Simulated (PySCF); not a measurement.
C₂H₃BCl₂FN, singlet, at a GFN2-xTB geometry.

Here is a job for PySCF.
```python
from pyscf import gto, scf, dft
from pyscf.prop import polarizability

mol = gto.Mole()
mol.atom = '''
    B    -0.138411   -0.076408    0.770655
    F    -0.324953    0.632467    1.896964
    Cl    1.405290   -1.064854    0.764709
    Cl   -1.619906   -1.010970    0.229889
    C     0.528475    1.731764   -2.792085
    C     0.284878    1.276546   -1.476210
    N     0.087061    0.913498   -0.404323
    H    -0.354115    1.547841   -3.406339
    H     1.379334    1.187303   -3.204809
    H     0.750336    2.799348   -2.782921
'''
mol.basis = '6-31g'
mol.charge = 0
mol.spin = 0
mol.verbose = 3
mol.build()

mf = dft.RKS(mol)
mf.xc = 'pbe'
mf.kernel()
alpha = mf.Polarizability().polarizability()[2, 2]
print('alpha_zz =', alpha)
```

Problem. What does this run give for the polarisability along z, number of basis functions, HOMO-LUMO gap, nuclear repulsion energy, Mulliken (on the basis functions themselves) charges in atom order, total energy?

Solution. 
```
Quantity                                                                                                                                                       Value
------------------------------------------------------------------  ------------------------------------------------------------------------------------------------
polarisability along z                                                                                                                                    61.5 bohr³
number of basis functions                                                                                                                                         77
HOMO-LUMO gap                                                                                                                                                3.65 eV
nuclear repulsion energy                                                                                                                                 404.0856 Eh
Mulliken (on the basis functions themselves) charges in atom order  B1 0.11, F2 -0.24, Cl3 -0.11, Cl4 -0.11, C5 -0.52, C6 0.30, N7 -0.20, H8 0.25, H9 0.26, H10 0.25
total energy                                                                                                                                           -1177.1807 Eh
```
